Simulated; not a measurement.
`CCC(CC(C)C(=O)OC)C(=O)OC` with charge -1. Total charge -1; doublet. Geometry PBE-D4/def2-SVP, that of the neutral singlet; atoms count from 1.

```xyz
32

C    -1.250   -1.159   -1.751
C    -0.485   -1.825   -0.604
C     0.709   -0.998   -0.055
C     0.335    0.423    0.394
C    -0.786    0.495    1.455
C    -0.390   -0.105    2.804
C    -1.213    1.948    1.615
O    -1.007    2.655    2.582
O    -1.860    2.383    0.500
C    -2.260    3.757    0.515
C     1.790   -0.927   -1.125
O     1.986    0.006   -1.882
O     2.505   -2.081   -1.169
C     3.500   -2.144   -2.197
H    -0.581   -0.906   -2.598
H    -1.740   -0.217   -1.431
H    -2.043   -1.831   -2.135
H    -1.177   -2.040    0.238
H    -0.093   -2.811   -0.927
H     1.142   -1.572    0.791
H     1.240    0.925    0.797
H     0.040    1.007   -0.500
H    -1.676   -0.036    1.051
H    -1.222   -0.038    3.533
H     0.470    0.444    3.237
H    -0.110   -1.172    2.702
H    -2.815    3.926   -0.424
H    -2.903    3.973    1.392
H    -1.376    4.425    0.563
H     3.999   -3.123   -2.084
H     4.234   -1.320   -2.087
H     3.037   -2.060   -3.201
```

The highest occupied level of the charge -1 doublet lies above zero (up to 3.36 eV). By energy differences it is unbound by 1.74 eV (vertical, against the charge 0 singlet, at PBE0-D4/def2-SVP) and held by the finite basis.

(1) Estimate the Mulliken populations of the heavy atoms from the PBE0/def2-SVP orbitals of the program.

(2) Where does the spin sit?

(3) And the Mayer bond orders between heavy atoms (over 0.3)?

Answers

(1) 
```tsv
atom	charge (e)	spin (α − β)
C1	-0.08	0.00
C2	-0.05	0.01
C3	-0.10	-0.01
C4	0.00	0.03
C5	-0.14	-0.01
C6	0.01	-0.01
C7	0.13	0.28
O8	-0.36	0.12
O9	-0.37	0.01
C10	0.14	0.00
C11	0.13	0.34
O12	-0.38	0.15
O13	-0.38	0.01
C14	0.14	0.00
```
Mulliken values depend strongly on the basis.

(2) Summed by element: C 0.62, O 0.28, H 0.10, of 1 unpaired in all. Largest on single atoms: C11 0.34, C7 0.28, O12 0.15.

(3) C1–C2 1.09 (1.53 Å); C2–C3 1.03 (1.55 Å); C3–C4 1.00 (1.54 Å); C3–C11 1.00 (1.52 Å); C4–C5 1.00 (1.55 Å); C5–C6 1.06 (1.53 Å); C5–C7 0.98 (1.52 Å); C7–O8 1.87 (1.22 Å); C7–O9 1.04 (1.36 Å); O9–C10 0.96 (1.43 Å); C11–O12 1.80 (1.22 Å); C11–O13 1.03 (1.36 Å); O13–C14 0.97 (1.43 Å).
